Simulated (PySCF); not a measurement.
These are PBE-D3(BJ)/def2-TZVP // B3LYP-D3(BJ)/def2-SVP run with PySCF values and carry that method's errors. Isolated molecules, 0 K electronic values unless said otherwise. One relaxed conformer stands for a flexible species; it need not be the lowest. Excitations are Tamm–Dancoff values on a coarser integration grid. The basis has no diffuse functions, so Rydberg states are missing or too high.

Reference species (SMILES): `Oc1ccncc1` (H–O–C–C torsion 0°) (neutral, multiplicity 1).

| Quantity | Value |
|---|---|
| S1 excitation (TDA) | 4.40 eV |
| S1–T1 gap (TDA) | 0.20 eV |
| S1 oscillator strength | 0.000 |

Changed species: `[nH]1ccc(cc1)=O`.

Task: Predict the effect on the S1 excitation (TDA), S1–T1 gap (TDA) and S1 oscillator strength.

Result: the S1 excitation (TDA) falls by 0.91 eV, to 3.49 eV; the S1–T1 gap (TDA) increases by 0.03 eV, to 0.23 eV; the S1 oscillator strength hardly moves.
